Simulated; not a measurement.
Reactions of C₂H₇GaO (`[CH3][GaH][CH2]O`).

Program: an electronic-structure code. Geometries: PBE0-D4/def2-TZVP. ΔE: electronic, gas phase. CCSD(T)/CBS adds triple-zeta CCSD(T) − MP2 to the extrapolated MP2 energy (def2 sets, frozen cores). This one scheme is used for every species. Elements past krypton have def2 core potentials. For Ga, I outer-core shells are correlated without core-valence functions, which leaves a few kJ/mol of doubt a bond. Scalar relativity is left out up to krypton. One conformer a species, not always the lowest. Close contacts that the SMILES don't draw, and that count in the energies: O···B 1.66 Å in `BC(O)O`; O···B 1.65 Å in `BC(O)OC`; Ga···O 2.32 Å in `C[CH](O)[GaH2]`; S···Ga 2.67 Å in `[CH3][GaH][CH2]S`.

```csv
reaction,MP2/CBS(def2) (kcal/mol),CCSD(T)/CBS(def2) (kcal/mol)
`[CH3][GaH][CH2]O` + `BC(O)O` → `BC(O)OC` + `O[CH2][GaH2]`,20.8,19.1
`[CH3][GaH][CH2]O` + `NCF` → `[CH3][GaH][NH]CF` + CH₃OH,-20.8,-20.2
`[CH3][GaH][CH2]O` + `FB[SiH2]Cl` → `OCB(F)[SiH2]Cl` + `[CH3][GaH2]`,-7.2,-7.7
`[CH3][GaH][CH2]O` + `CB(O)F` → `[CH3][GaH][F]` + `CB(O)CO`,5.8,6.0
`[CH3][GaH][CH2]O` + `[SiH3][SiH2]I` → `O[CH2][GaH2]` + `C[SiH]([SiH3])I`,-2.0,-1.7
`[CH3][GaH][CH2]O` → `C[CH](O)[GaH2]`,6.5,5.9
`[CH3][GaH][CH2]O` + HCl → `[CH3][GaH][Cl]` + CH₃OH,-39.9,-39.2
`[CH3][GaH][CH2]O` + H₂ → `[CH3][GaH2]` + CH₃OH,-8.9,-10.1
`[CH3][GaH][CH2]O` + `BCC(C)C` → `B[CH2][GaH][CH3]` + `CC(C)CO`,-18.9,-18.3
`[CH3][GaH][CH2]O` + H₂S → `[CH3][GaH][CH2]S` + H₂O,-21.3,-18.7
```

Largest T1 diagnostic: 0.013, for `C[CH](O)[GaH2]`.

Wall times of runs on species here (2 to 16 atoms): PBE0-D4/def2-TZVP relaxation (25 runs), 0.15 s to 4.6 min each on 2 to 4 threads, plus one NVIDIA H100 GPU for one of the runs; PBE0-D4/def2-TZVP vibrational analysis (20 runs), 0.15 s to 4.3 min each on 2 to 4 threads, plus one NVIDIA H100 GPU for one of the runs. They ran on various AMD EPYC, Arm Neoverse and Intel Xeon processors (where recorded). Some hosts and some GPUs were shared with other jobs. The program was a development build.
